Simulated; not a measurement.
Ti(NMe2)4 (C₈H₂₄N₄Ti). The state is a triplet with charge 0. Geometry r2SCAN-D4/def2-SVP, that of the neutral singlet; atoms count from 1.

```tsv
atom	x (Å)	y (Å)	z (Å)
Ti1	0.000	0.000	0.000
N2	1.518	0.314	1.117
C3	2.699	-0.484	0.876
C4	1.703	1.315	2.137
H5	3.572	0.136	0.577
H6	2.517	-1.212	0.065
H7	3.004	-1.059	1.777
H8	0.786	1.912	2.265
H9	1.957	0.864	3.120
H10	2.529	2.017	1.885
N11	-0.858	-1.619	0.541
C12	-2.204	-1.851	0.066
C13	-0.389	-2.636	1.448
H14	-2.285	-2.797	-0.512
H15	-2.529	-1.029	-0.598
H16	-2.938	-1.916	0.899
H17	0.628	-2.402	1.800
H18	-1.043	-2.727	2.344
H19	-0.363	-3.639	0.970
N20	0.558	-0.158	-1.821
C21	1.523	0.802	-2.307
C22	0.221	-1.171	-2.789
H23	2.473	0.319	-2.626
H24	1.773	1.536	-1.519
H25	1.140	1.371	-3.182
H26	-0.496	-1.891	-2.363
H27	-0.235	-0.735	-3.704
H28	1.116	-1.743	-3.120
N29	-1.218	1.463	0.163
C30	-1.535	2.492	-0.795
C31	-2.018	1.533	1.365
H32	-2.602	2.453	-1.108
H33	-0.918	2.380	-1.701
H34	-1.360	3.510	-0.386
H35	-1.762	0.706	2.051
H36	-1.860	2.485	1.917
H37	-3.107	1.462	1.150
```

Single mean-field runs in def2-TZVP are fitted with def2-universal-jkfit. At PBE0-D4/def2-TZVP a singlet of charge 0 lies 3.24 eV below the triplet at the same geometry.

Q: Estimate the Mulliken populations of the heavy atoms from the PBE0/def2-TZVP orbitals of the program.

A: 
| atom | charge (e) | spin (α − β) | d electrons |
| --- | --- | --- | --- |
| Ti1 | 0.85 | 0.89 | 2.53 |
| N2 | -0.38 | 0.23 | – |
| C3 | -0.28 | -0.02 | – |
| C4 | -0.30 | -0.02 | – |
| N11 | -0.37 | 0.25 | – |
| C12 | -0.28 | -0.02 | – |
| C13 | -0.29 | -0.01 | – |
| N20 | -0.38 | 0.23 | – |
| C21 | -0.28 | -0.02 | – |
| C22 | -0.30 | -0.02 | – |
| N29 | -0.37 | 0.25 | – |
| C30 | -0.29 | -0.01 | – |
| C31 | -0.28 | -0.02 | – |
Mulliken values and Mayer orders depend strongly on the basis.

Q: Where does the spin sit?

A: Summed by element: Ti 0.89, N 0.97, C -0.13, H 0.27, of 2 unpaired in all. Largest on single atoms: Ti1 0.89, N29 0.25, N11 0.25.

Q: And the Mayer bond orders between bonded heavy atoms (over 0.3)?

A: Ti1–N2 0.83 (1.91 Å); Ti1–N11 0.82 (1.91 Å); Ti1–N20 0.83 (1.91 Å); Ti1–N29 0.82 (1.91 Å); N2–C3 0.96 (1.45 Å); N2–C4 0.98 (1.44 Å); N11–C12 0.96 (1.45 Å); N11–C13 0.99 (1.44 Å); N20–C21 0.96 (1.45 Å); N20–C22 0.98 (1.44 Å); N29–C30 0.99 (1.44 Å); N29–C31 0.96 (1.45 Å).
